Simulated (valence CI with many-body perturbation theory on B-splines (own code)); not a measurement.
Results of a calculation; reference values are marked as such.
**Energy levels of Ra⁸²⁺**

Method: valence CI with perturbative core correlation (CI+MBPT): four valence electrons over a frozen Dirac-Fock core [He], radial functions for each j: 11 s, 11 p, 10 d, 8 f, 5 g, 2 h, with the one-electron correlation potential Σ1 (screened to all orders), the two-electron term Σ2, the three-electron term Σ3, Breit, model QED; selected single and double excitations, second order for the rest, scaled by the run's own slope (own B-spline code, finite nucleus).

The last digits are not significant, and no measured levels were compared; by estimate large intervals hold to a few tenths of a per cent, small ones and those within an open d or f shell to about a per cent. Among the levels kept, up to 1100 cm⁻¹ of a level comes from second order outside the variational space, and about a tenth of that is noise between levels of different J, which matters for small intervals.

Levels 91 to 135 of 172, with energies above the lowest level, (2s^2 2p1/2^2) J=0. "Leading %" is the weight of the configuration and term that name the level; weights of strongly mixed levels are sums over their largest components and can fall short. In the jj column 3d3/2^4 stands for four electrons in 3d with j = 3/2.

```tsv
No.	Configuration	Term	J	E (Ry)	Leading %	Leading jj	g
91	2s 2p2 3p	3D°	3	1515.6	47	2s 2p1/2 2p3/2 3p3/2 (98 %)	1.156
92	2s 2p2 3d	3D	3	1516.1	34	2s 2p1/2 2p3/2 3d3/2 (99 %)	1.210
93	2s 2p2 3d	3D	2	1516.8	35	2s 2p1/2 2p3/2 3d3/2 (100 %)	1.280
94	2s 2p2 3p	3P°	0	1516.9	79	2s 2p1/2 2p3/2 3p3/2 (100 %)	
95	2s 2p2 3p	1D°	2	1517.2	43	2s 2p1/2 2p3/2 3p3/2 (99 %)	1.082
96	2s 2p2 3p	3S°	1	1517.4	34	2s 2p1/2 2p3/2 3p3/2 (99 %)	1.368
97	2s 2p2 3d	3P	1	1517.7	34	2s 2p1/2 2p3/2 3d3/2 (100 %)	1.695
98	2s 2p2 3p	3P°	1	1518.0	49	2s 2p1/2 2p3/2 3p3/2 (98 %)	1.165
99	2s 2p2 3d	3F	2	1522.0	68	2s 2p1/2 2p3/2 3d3/2 (98 %)	0.828
100	2s 2p2 3d	3G	3	1522.3	48	2s 2p1/2 2p3/2 3d3/2 (100 %)	0.873
101	2s 2p2 3d	3D	1	1522.8	38	2s 2p1/2 2p3/2 3d3/2 (99 %)	0.664
102	2s 2p2 3d	3F	2	1524.3	31	2s 2p1/2 2p3/2 3d3/2 (99 %)	0.967
103	2s 2p2 3d	3D	1	1524.3	49	2s 2p1/2 2p3/2 3d3/2 (99 %)	0.895
104	2s 2p2 3d	3P	0	1525.2	78	2s 2p1/2 2p3/2 3d3/2 (100 %)	
105	2s 2p2 3d	5D	4	1528.4	44	2s 2p1/2 2p3/2 3d5/2 (100 %)	1.355
106	2s 2p2 3d	3P	2	1530.8	29	2s 2p1/2 2p3/2 3d5/2 (99 %)	1.304
107	2s 2p2 3d	3F	3	1531.0	39	2s 2p1/2 2p3/2 3d5/2 (99 %)	1.296
108	2s 2p2 3d	3G	5	1531.5	65	2s 2p1/2 2p3/2 3d5/2 (100 %)	1.230
109	2s 2p2 3d	3D	1	1532.8	46	2s 2p1/2 2p3/2 3d5/2 (98 %)	1.044
110	2s 2p2 3d	3D	3	1533.8	58	2s 2p1/2 2p3/2 3d5/2 (99 %)	1.235
111	2s 2p2 3d	3F	4	1534.0	60	2s 2p1/2 2p3/2 3d5/2 (99 %)	1.194
112	2s 2p2 3d	1D	2	1534.6	37	2s 2p1/2 2p3/2 3d5/2 (98 %)	1.134
113	2s 2p2 3d	1P	1	1535.8	41	2s 2p1/2 2p3/2 3d5/2 (97 %)	0.966
114	2s 2p2 3d	3P	0	1536.5	54	2s 2p1/2 2p3/2 3d5/2 (98 %)	
115	2s 2p2 3d	3D	3	1539.4	41	2s 2p1/2 2p3/2 3d5/2 (94 %)	1.231
116	2s 2p2 3d	3F	4	1539.9	47	2s 2p1/2 2p3/2 3d5/2 (100 %)	1.101
117	2s 2p2 3d	3P	2	1541.2	51	2s 2p1/2 2p3/2 3d5/2 (97 %)	1.223
118	2s 2p2 3d	1F	3	1541.2	43	2s 2p1/2 2p3/2 3d5/2 (99 %)	1.062
119	2s 2p2 3d	3P	1	1541.3	42	2s 2p1/2 2p3/2 3d5/2 (99 %)	1.415
120	2s 2p2 3d	3D	2	1541.7	42	2s 2p1/2 2p3/2 3d5/2 (100 %)	1.101
121	2p3 3p	3P	1	1544.1	33	2p1/2^2 2p3/2 3p3/2 (96 %)	1.301
122	2p3 3p	3D	3	1544.1	47	2p1/2^2 2p3/2 3p3/2 (92 %)	1.293
123	2p3 3p	3P	2	1546.8	43	2p1/2^2 2p3/2 3p3/2 (96 %)	1.293
124	2p3 3p	3P	0	1549.3	67	2p1/2^2 2p3/2 3p3/2 (98 %)	
125	2p3 3d	3D°	2	1550.8	33	2p1/2^2 2p3/2 3d3/2 (99 %)	1.021
126	2p3 3d	3F°	3	1551.4	27	2p1/2^2 2p3/2 3d3/2 (99 %)	1.042
127	2p3 3d	3D°	1	1551.9	36	2p1/2^2 2p3/2 3d3/2 (99 %)	1.046
128	2p3 3d	3P°	0	1552.5	65	2p1/2^2 2p3/2 3d3/2 (99 %)	
129	2s2 2p 4s	3P°	0	1564.3	100	2s^2 2p1/2 4s (100 %)	
130	2s2 2p 4s	3P°	1	1564.5	67	2s^2 2p1/2 4s (100 %)	1.288
131	2p3 3d	3F°	4	1567.8	52	2p1/2^2 2p3/2 3d5/2 (99 %)	1.221
132	2s2 2p 4p	3D	1	1567.9	74	2s^2 2p1/2 4p1/2 (100 %)	0.619
133	2p3 3d	3D°	2	1569.0	33	2p1/2^2 2p3/2 3d5/2 (99 %)	1.201
134	2s2 2p 4p	3P	0	1569.4	67	2s^2 2p1/2 4p1/2 (100 %)	
135	2p3 3d	3D°	3	1570.3	48	2p1/2^2 2p3/2 3d5/2 (99 %)	1.201
```

The run behind this needed 90 s (wall time) on one thread of Arm Neoverse V2. The host was shared, so the time is rough.
